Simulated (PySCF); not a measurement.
# A survey of ²⁹Si NMR shifts

How the numbers were obtained: GFN2-xTB structure, shieldings: GIAO PBE0/pcSseg-1, in PySCF 2.14.0 with density-fitted response routines (non-relativistic, one computed conformer, averaged over atoms made equivalent by symmetry, fast rotation or ring inversion, no solvent).

Shieldings were converted by a linear fit to measured shifts: ²⁹Si (scatter 8.9 ppm rms, 25.8 ppm with the 6 outliers that the fit left out vs TMS, solution or neat liquid). Occasional misses reach two or three times the rms, and more in compound classes unlike the fitted ones.

Question: Give the ²⁹Si shifts of `C[SiH2]P1C=C1`, `CC1=C[Si@](C)(O[SiH3])CC1`, `O=C([Si@H]([SiH3])[SiH2][SiH3])C(F)(F)F`, `C#C[Si@H](C)P`, `C=C(C)[C@@H]1C[SiH2][C@H]1O[SiH3]`, `C[C@@H]1CC[C@H]2[SiH2]O[SiH2][C@@H]12`, `C=C(CC#N)[Si@@H](O)[SiH2]NC`.

Answer: 
| compound | environment | δ (ppm) |
| --- | --- | --- |
| C[SiH2]P1C=C1 | silicon bonded to C, P, 2 H | -42.9 |
| [CH3:1][C:2]1=[CH:3][Si@:4]([CH3:5])([O:6][SiH3:7])[CH2:8][CH2:9]1 | Si4: silicon bonded to 3 C, O, in a 5-membered ring | 10.8 |
| [CH3:1][C:2]1=[CH:3][Si@:4]([CH3:5])([O:6][SiH3:7])[CH2:8][CH2:9]1 | Si7: silicon bonded to O, 3 H | -45.7 |
| [O:1]=[C:2]([Si@H:3]([SiH3:4])[SiH2:5][SiH3:6])[C:7]([F:8])([F:9])[F:10] | Si3: silicon bonded to C, 2 Si, H | -78.5 |
| [O:1]=[C:2]([Si@H:3]([SiH3:4])[SiH2:5][SiH3:6])[C:7]([F:8])([F:9])[F:10] | Si4: silicon bonded to Si, 3 H | -93.1 |
| [O:1]=[C:2]([Si@H:3]([SiH3:4])[SiH2:5][SiH3:6])[C:7]([F:8])([F:9])[F:10] | Si6: silicon bonded to Si, 3 H | -97.7 |
| [O:1]=[C:2]([Si@H:3]([SiH3:4])[SiH2:5][SiH3:6])[C:7]([F:8])([F:9])[F:10] | Si5: silicon bonded to 2 Si, 2 H | -104.3 |
| C#C[Si@H](C)P | silicon bonded to 2 C, P, H | -43.9 |
| [CH2:1]=[C:2]([CH3:3])[C@@H:4]1[CH2:5][SiH2:6][C@H:7]1[O:8][SiH3:9] | Si6: silicon bonded to 2 C, 2 H, in a 4-membered ring | -38.0 |
| [CH2:1]=[C:2]([CH3:3])[C@@H:4]1[CH2:5][SiH2:6][C@H:7]1[O:8][SiH3:9] | Si9: silicon bonded to O, 3 H | -41.7 |
| [CH3:1][C@@H:2]1[CH2:3][CH2:4][C@H:5]2[SiH2:6][O:7][SiH2:8][C@@H:9]12 | Si8: silicon bonded to C, O, 2 H, in a 5-membered ring | 1.8 |
| [CH3:1][C@@H:2]1[CH2:3][CH2:4][C@H:5]2[SiH2:6][O:7][SiH2:8][C@@H:9]12 | Si6: silicon bonded to C, O, 2 H, in a 5-membered ring | -0.2 |
| [CH2:1]=[C:2]([CH2:3][C:4]#[N:5])[Si@@H:6]([OH:7])[SiH2:8][NH:9][CH3:10] | Si6: silicon bonded to C, O, Si, H | -20.7 |
| [CH2:1]=[C:2]([CH2:3][C:4]#[N:5])[Si@@H:6]([OH:7])[SiH2:8][NH:9][CH3:10] | Si8: silicon bonded to N, Si, 2 H | -53.5 |

Cost: 7 timed runs behind this (PBE0/pcSseg-1 NMR shielding; inputs of 12 to 23 atoms) took 8.9 s to 3.4 min of wall time each (median 2.6 min), on one thread of various AMD EPYC, Arm Neoverse and Intel Xeon processors. The hosts were shared, so the times are rough.
